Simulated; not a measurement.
Effect of the nuclear size on neutral meitnerium, [Rn] 5f14 6d7 7s2. All-electron calculation, Dirac Kohn-Sham, LDA (Slater exchange, Perdew-Wang correlation), spin-unpolarised, spherical densities, finite nucleus; open shells are shared between the two j in proportion to 2j + 1; Fermi nuclear charge, rms radius 6.02 fm. Program: a radial shooting solver on a logarithmic mesh with Libxc functionals. The rms radius is varied about that value; shifts are against it.

rms radius (fm)  total energy shift (eV)  density at nucleus (e/bohr^3)  1s1/2 shift (meV)  2s1/2 shift (meV)  6s1/2 shift (meV)  6p1/2 shift (meV)  7s1/2 shift (meV)  6d5/2 shift (meV)  7p1/2 (empty) shift (meV)
5.0625                              -589                       3.09e+07            -213000             -43800               -199              -19.6              -18.7               8.14                       1.40
5.7547                              -165                      2.767e+07             -59500             -12200              -55.5              -5.51              -5.22               2.27                      0.390
6.0196                                 0                      2.662e+07              0.000              0.000              0.000              0.000              0.000              0.000                      0.000
6.3687                               219                      2.535e+07              79100              16200               73.6               7.35               6.92              -3.02                     -0.516
6.6818                               416                      2.432e+07             151000              30800                140               14.0               13.2              -5.75                     -0.981

Slopes of the eigenvalues against <r^2> in GHz/fm^2, as finite differences over the two radii next to the reference (eigenvalue slopes, not the field-shift constants of lines): 1s1/2 4500000, 2s1/2 924000, 6s1/2 4190, 6p1/2 418, 7s1/2 394, 6d5/2 -172, 7p1/2 (empty) -29.4.

Cost: 5 timed runs behind this took 0.24 s of wall time each, on one thread (processor not recorded).
